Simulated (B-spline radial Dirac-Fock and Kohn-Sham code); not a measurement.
**Ionisation of each subshell: At**

System: atomic astatine, [Xe] 4f14 5d10 6s1 6p6 (an excited configuration); nuclear rms radius 5.5391 fm (A = 210).

Input file task.json (cfg lists n, l and occupation; rrms is the nuclear radius in fm):

```json
{"items": [{
  "Z": 85,
  "q": 0,
  "cfg": [[1, 0, 2], [2, 0, 2], [2, 1, 6], [3, 0, 2], [3, 1, 6], [3, 2, 10], [4, 0, 2], [4, 1, 6], [4, 2, 10], [4, 3, 14], [5, 0, 2], [5, 1, 6], [5, 2, 10], [6, 0, 1], [6, 1, 6]],
  "A": 210,
  "rrms": 5.5391,
  "do": ["binding"]
}]}
```

Command: `python xray_run.py task.json out`

Model: multi-electron Dirac-Fock with separately optimised hole states, Breit and Lamb-shift corrections added in first order. Program: a B-spline atomic structure program. No correlation. Energies are counted from the vacuum level. Subshells whose hole state is unreliable or did not converge are left out.

All terms are in eV, carry their sign (relaxation lowers the binding energy) and add up to the binding energy; ⟨r⟩ is the mean radius of the orbital in the initial state.

```
subshell  −ε (Koopmans)  relaxation    Breit  self-energy  vacuum polarisation  binding energy  ⟨r⟩ (bohr)
      1s        96386.4      -99.13  -365.05      -249.53                55.87         95728.6       0.015
      2s        17630.8      -59.84   -43.38       -38.74                 8.26         17497.1       0.064
   2p1/2        16924.6      -65.10   -71.80        -2.02                 0.69         16786.4       0.052
   2p3/2        14321.0      -60.37   -40.53        -3.35                -0.26         14216.4       0.061
      3s         4378.5      -34.03    -8.19        -9.05                 1.90          4329.1       0.165
   3p1/2         4060.5      -35.38   -14.01        -0.68                 0.17          4010.6       0.156
   3p3/2         3466.5      -32.78    -7.28        -0.86                -0.08          3425.5       0.173
   3d3/2         2954.5      -36.17    -6.09         0.62                -0.09          2912.8       0.150
   3d5/2         2830.7      -35.28    -3.92         0.29                -0.08          2791.7       0.155
      4s         1074.0      -15.56    -1.70        -2.32                 0.49          1055.0       0.363
   4p1/2          933.7      -15.53    -3.04        -0.13                 0.04           915.0       0.363
   4p3/2          783.4      -14.09    -1.32        -0.17                -0.03           767.8       0.397
   4d3/2          555.6      -14.16    -0.85         0.18                -0.03           540.7       0.399
   4d5/2          527.3      -13.71    -0.35         0.10                -0.02           513.3       0.410
   4f5/2          228.9      -14.00     0.18         0.14                -0.02           215.2       0.414
   4f7/2          222.2      -13.76     0.38         0.12                -0.02           208.9       0.419
   5p1/2          162.4       -5.45    -0.49        -0.01                 0.01           156.5       0.841
   5p3/2          131.7       -4.84    -0.14        -0.01                -0.01           126.7       0.921
   5d3/2          54.00       -4.03    -0.01         0.04                -0.01           49.99       1.096
   5d5/2          49.78       -3.85     0.06         0.03                -0.01           46.01       1.131
      6s          27.97       -1.05    -0.02        -0.07                 0.02           26.84       1.992
   6p1/2          13.07       -0.89    -0.04         0.00                 0.00           12.14       2.367
   6p3/2           9.44       -0.60     0.00         0.00                 0.00            8.84       2.729
```

For the deepest level, K (1s), the Breit terms make up -0.381 % of the binding energy, QED -0.202 % and orbital relaxation -0.104 %.

Spin-orbit splittings: 2p 2570.0 eV, 3p 585.1 eV, 3d 121.1 eV, 4p 147.2 eV, 4d 27.44 eV, 4f 6.27 eV, 5p 29.74 eV, 5d 3.99 eV.

Values without a named source are computed, but for edge energies of neutral atoms, which are taken from tables.
